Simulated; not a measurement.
Sg4+, configuration [Hg] 5f14 6p5 6d2 6f1 (not the ground configuration).

Method: scalar-relativistic Kohn-Sham, SCAN, spin-polarised, spherical densities, finite nucleus; open shells are filled with parallel spins first (spin-orbit coupling, left out, can overturn this in heavy ions); meta-GGA in the generalised Kohn-Sham scheme; Fermi nuclear charge, rms radius 5.97 fm (estimated from 0.836 A^(1/3) + 0.57 fm); computed with a radial shooting solver on a logarithmic mesh with Libxc functionals.

Energy parts (hartree):
| part | energy |
|---|---|
| total | -40454.8879 |
| kinetic | 51256.2716 |
| electron-nucleus | -105587.8190 |
| Hartree | 14490.4055 |
| exchange-correlation | -613.7459 |

Orbitals (lengths in bohr, moments of r in powers of bohr; r(90%) holds 90 % of the orbital's charge):
[
 {"orbital": "1s up", "occ.": "1", "eigenvalue (hartree)": "-6097.205", "r(90%)": "0.0205", "<r^2>": "0.0001702"},
 {"orbital": "1s down", "occ.": "1", "eigenvalue (hartree)": "-6097.203", "r(90%)": "0.0205", "<r^2>": "0.0001702"},
 {"orbital": "2s up", "occ.": "1", "eigenvalue (hartree)": "-1211.618", "r(90%)": "0.0718", "<r^2>": "0.002490"},
 {"orbital": "2s down", "occ.": "1", "eigenvalue (hartree)": "-1211.614", "r(90%)": "0.0718", "<r^2>": "0.002490"},
 {"orbital": "2p up", "occ.": "3", "eigenvalue (hartree)": "-944.5765", "r(90%)": "0.0734", "<r^2>": "0.002454"},
 {"orbital": "2p down", "occ.": "3", "eigenvalue (hartree)": "-944.5722", "r(90%)": "0.0734", "<r^2>": "0.002454"},
 {"orbital": "3s up", "occ.": "1", "eigenvalue (hartree)": "-321.3999", "r(90%)": "0.174", "<r^2>": "0.01607"},
 {"orbital": "3s down", "occ.": "1", "eigenvalue (hartree)": "-321.3970", "r(90%)": "0.174", "<r^2>": "0.01607"},
 {"orbital": "3p up", "occ.": "3", "eigenvalue (hartree)": "-249.3135", "r(90%)": "0.189", "<r^2>": "0.01852"},
 {"orbital": "3p down", "occ.": "3", "eigenvalue (hartree)": "-249.3103", "r(90%)": "0.189", "<r^2>": "0.01852"},
 {"orbital": "3d up", "occ.": "5", "eigenvalue (hartree)": "-200.1151", "r(90%)": "0.179", "<r^2>": "0.01571"},
 {"orbital": "3d down", "occ.": "5", "eigenvalue (hartree)": "-200.1110", "r(90%)": "0.179", "<r^2>": "0.01571"},
 {"orbital": "4s up", "occ.": "1", "eigenvalue (hartree)": "-90.32522", "r(90%)": "0.361", "<r^2>": "0.07221"},
 {"orbital": "4s down", "occ.": "1", "eigenvalue (hartree)": "-90.31974", "r(90%)": "0.361", "<r^2>": "0.07221"},
 {"orbital": "4p up", "occ.": "3", "eigenvalue (hartree)": "-66.89196", "r(90%)": "0.402", "<r^2>": "0.08853"},
 {"orbital": "4p down", "occ.": "3", "eigenvalue (hartree)": "-66.88775", "r(90%)": "0.402", "<r^2>": "0.08853"},
 {"orbital": "4d up", "occ.": "5", "eigenvalue (hartree)": "-48.05615", "r(90%)": "0.425", "<r^2>": "0.09563"},
 {"orbital": "4d down", "occ.": "5", "eigenvalue (hartree)": "-48.05075", "r(90%)": "0.425", "<r^2>": "0.09562"},
 {"orbital": "4f up", "occ.": "7", "eigenvalue (hartree)": "-29.81653", "r(90%)": "0.422", "<r^2>": "0.08827"},
 {"orbital": "4f down", "occ.": "7", "eigenvalue (hartree)": "-29.81049", "r(90%)": "0.421", "<r^2>": "0.08826"},
 {"orbital": "5s up", "occ.": "1", "eigenvalue (hartree)": "-23.29256", "r(90%)": "0.712", "<r^2>": "0.2869"},
 {"orbital": "5s down", "occ.": "1", "eigenvalue (hartree)": "-23.28254", "r(90%)": "0.713", "<r^2>": "0.2873"},
 {"orbital": "5p up", "occ.": "3", "eigenvalue (hartree)": "-15.67055", "r(90%)": "0.819", "<r^2>": "0.3756"},
 {"orbital": "5p down", "occ.": "3", "eigenvalue (hartree)": "-15.66912", "r(90%)": "0.819", "<r^2>": "0.3760"},
 {"orbital": "5d up", "occ.": "5", "eigenvalue (hartree)": "-8.99895", "r(90%)": "0.954", "<r^2>": "0.4936"},
 {"orbital": "5d down", "occ.": "5", "eigenvalue (hartree)": "-8.99732", "r(90%)": "0.952", "<r^2>": "0.4931"},
 {"orbital": "5f up", "occ.": "7", "eigenvalue (hartree)": "-2.89471", "r(90%)": "1.31", "<r^2>": "0.8576"},
 {"orbital": "5f down", "occ.": "7", "eigenvalue (hartree)": "-2.87010", "r(90%)": "1.30", "<r^2>": "0.8411"},
 {"orbital": "6s up", "occ.": "1", "eigenvalue (hartree)": "-5.09196", "r(90%)": "1.52", "<r^2>": "1.299"},
 {"orbital": "6s down", "occ.": "1", "eigenvalue (hartree)": "-5.05255", "r(90%)": "1.52", "<r^2>": "1.291"},
 {"orbital": "6p up", "occ.": "3", "eigenvalue (hartree)": "-3.23338", "r(90%)": "1.91", "<r^2>": "1.997"},
 {"orbital": "6p down", "occ.": "2", "eigenvalue (hartree)": "-3.16494", "r(90%)": "1.88", "<r^2>": "1.958"},
 {"orbital": "6d up", "occ.": "2", "eigenvalue (hartree)": "-1.70781", "r(90%)": "2.61", "<r^2>": "3.649"},
 {"orbital": "6f up", "occ.": "1", "eigenvalue (hartree)": "-0.72366", "r(90%)": "4.79", "<r^2>": "12.05"}
]

The highest occupied level is 6f up at -19.692 eV. The density falls to 0.001 e/bohr^3 at r = 4.19 bohr. Summed over all electrons, <r^2> = 54.68 bohr^2, which gives a Langevin (diamagnetic) susceptibility term of -43.3 x 10^-6 cm^3/mol.

Empty levels of this run are not shown, since the potential may be unsettled where no density lies.

Time and hardware: the run behind this needed 0.37 s of wall time on one thread (processor not recorded).
